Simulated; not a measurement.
Values are calculated unless marked as measured or tabulated.
Exchange energies: the exact (Fock) value of the Kohn-Sham orbitals and density-functional approximations, as 100 (|E| - |E exact|)/|E exact|, negative where the magnitude is too small. Species: Mo+ [Kr] 4d5; Rg [Rn] 5f14 6d10 7s1; Ac3+ [Rn]; Mo19+ [Ar] 3d5; Po+ [Hg] 6p3. Code: a radial shooting solver on a logarithmic mesh with Libxc functionals. Model: non-relativistic Kohn-Sham, LDA (Slater exchange, Perdew-Wang correlation), spin-polarised, spherical densities, point nucleus. Every spin shell is full or empty, so the densities are truly spherical. Functionals are evaluated on that one density, not self-consistently.

| functional | Mo+ | Rg | Ac3+ | Mo19+ | Po+ |
|---|---|---|---|---|---|
| exact (hartree) | -119.612 | -586.797 | -407.837 | -100.046 | -372.879 |
| LDA | -5.19 | -3.29 | -3.67 | -6.09 | -3.74 |
| PBE | -0.41 | -0.35 | -0.38 | -0.61 | -0.36 |
| PW86 | -0.07 | -0.52 | -0.47 | -0.12 | -0.43 |
| AM05 | -4.80 | -3.15 | -3.49 | -5.47 | -3.55 |
| SOGGA | -2.40 | -1.60 | -1.77 | -2.85 | -1.79 |
| EV93 | -0.16 | -0.61 | -0.59 | +0.12 | -0.55 |
| APBE | +0.38 | +0.16 | +0.18 | +0.26 | +0.21 |
| TPSS | -0.19 | -0.52 | -0.49 | -0.21 | -0.46 |
| revTPSS | -0.86 | -0.89 | -0.93 | -0.90 | -0.92 |
| SCAN | +0.22 | -0.05 | 0.00 | +0.17 | +0.03 |
| MS2 | -0.50 | -0.70 | -0.71 | -0.49 | -0.69 |

Run times: 5 timed runs behind this needed 0.2 to 0.53 s of wall time each (median 0.43 s), on one thread (processor not recorded).
